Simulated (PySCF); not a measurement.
## Telling isomers of C₇H₉O₂P apart by NMR

- PBE0-D3(BJ)/def2-SVP geometry
- PBE0/pcSseg-1 with gauge-including orbitals
- code: PySCF
- gas phase, fast rotation and ring inversion assumed for equivalent nuclei, non-relativistic Hamiltonian, single conformer

Shifts are taken against calculated references (same method and geometry level): 1H and 13C vs TMS. Splittings of carbon signals by F and P are missing where no couplings were computed. Where no couplings were computed, multiplicities follow the n + 1 count of equivalent neighbours, and m marks all less simple cases (inequivalent or close neighbours, rings, F or P nearby). Shifts are as computed. Against solution values, carbons near 30 ppm lie about +2 ppm off and those near 130 ppm about +5 ppm (rms about the fit 1.9 ppm; single classes can miss by 10 ppm). Of 1328 compounds with measured shifts, 309 miss one by over three times the rms of a fit or turn the order of signals round; such compounds aren't used in these exercises. Signals without a measured value on file couldn't be tested in this way; 1H shifts scatter by 0.2 ppm about their fit, and single ones miss by 0.5 ppm. OH and NH positions are gas-phase values without hydrogen bonding to other molecules.

(1) Tabulate the signals of `C[C@@H]1C[P@]1(=O)c1ccco1`, `C=CC1=C(C)[P@]1(=O)C(C)=O`, `C[P@](=O)(O)c1ccccc1`, `C[C@@H]1C[P@@]1(=O)c1ccoc1` and their relative energies.

(2) What is the quickest way to tell C[C@@H]1C[P@]1(=O)c1ccco1 from C[C@@H]1C[P@@]1(=O)c1ccoc1?

(3) What is the quickest way to tell C[C@@H]1C[P@]1(=O)c1ccco1 from C[P@](=O)(O)c1ccccc1?

(4) What is the quickest way to tell C[C@@H]1C[P@]1(=O)c1ccco1 from C=CC1=C(C)[P@]1(=O)C(C)=O?

Results:

(1) 
```json
{"SMILES": "C[C@@H]1C[P@]1(=O)c1ccco1", "carbon types": "1×C 4×CH 1×CH2 1×CH3", "δC": "152.1, 147.5, 133.7, 118.0, 21.2, 18.7, 13.8", "δH": "7.66 (m, 1H), 7.62 (m, 1H), 6.71 (m, 1H), 2.06 (m, 1H), 1.99 (m, 1H), 1.19 (m, 3H), 1.09 (m, 1H)", "E rel. (kcal/mol)": "66.2"}
{"SMILES": "C=CC1=C(C)[P@]1(=O)C(C)=O", "carbon types": "3×C 1×CH 1×CH2 2×CH3", "δC": "221.5, 156.9, 153.5, 138.4, 129.5, 37.5, 14.1", "δH": "6.67 (m, 1H), 6.00 (m, 1H), 5.90 (m, 1H), 2.85 (m, 3H), 2.20 (m, 3H)", "E rel. (kcal/mol)": "85.1"}
{"SMILES": "C[P@](=O)(O)c1ccccc1", "carbon types": "1×C 5×CH 1×CH3", "δC": "140.0, 137.6, 137.5, 133.7, 18.3", "δH": "7.98 (m, 2H), 7.58 (m, 1H), 7.55 (m, 2H), 2.42 (br s, 1H), 1.42 (m, 3H)", "E rel. (kcal/mol)": "0.0"}
{"SMILES": "C[C@@H]1C[P@@]1(=O)c1ccoc1", "carbon types": "1×C 4×CH 1×CH2 1×CH3", "δC": "158.0, 148.7, 120.4, 113.2, 20.4, 19.4, 13.9", "δH": "7.94 (m, 1H), 7.47 (m, 1H), 6.05 (m, 1H), 1.54 (m, 3H), 1.35 (m, 1H), 1.33 (m, 1H), 1.22 (m, 1H)", "E rel. (kcal/mol)": "64.8"}
```

Energies are electronic energies at PBE0/pcSseg-1 on these geometries, without zero-point or thermal terms, each for the one conformer computed, which needn't be the lowest.

(2) Both give the same number of carbon signals, with the same numbers of each carbon type, so the positions decide. The first has a substituted aromatic carbon next to the ring oxygen (C) at 147.5 ppm, the second a substituted aromatic carbon (C) at 120.4 ppm. Their most deshielded carbons lie at 152.1 and 158.0 ppm.

(3) Count the carbon signals: 7 against 5. The first has a three-membered-ring carbon (CH) at 21.2 ppm, the second a substituted aromatic carbon (C) at 140.0 ppm. Their most deshielded carbons lie at 152.1 and 140.0 ppm.

(4) Both give the same number of carbon signals, but DEPT or the intensities differ. The first has a three-membered-ring carbon (CH) at 21.2 ppm, the second a carbonyl carbon (C) at 221.5 ppm. Their most deshielded carbons lie at 152.1 and 221.5 ppm. In the proton spectra the most deshielded non-exchanging signals are 7.66 (m, 1H) and 6.67 (m, 1H).

Timing: 4 timed runs behind this (PBE0/pcSseg-1 NMR shielding; inputs of 19 atoms) took 49 to 81 s of wall time each, on one thread of various Arm Neoverse and Intel Xeon processors. The hosts were shared with other jobs, which can slow a run.
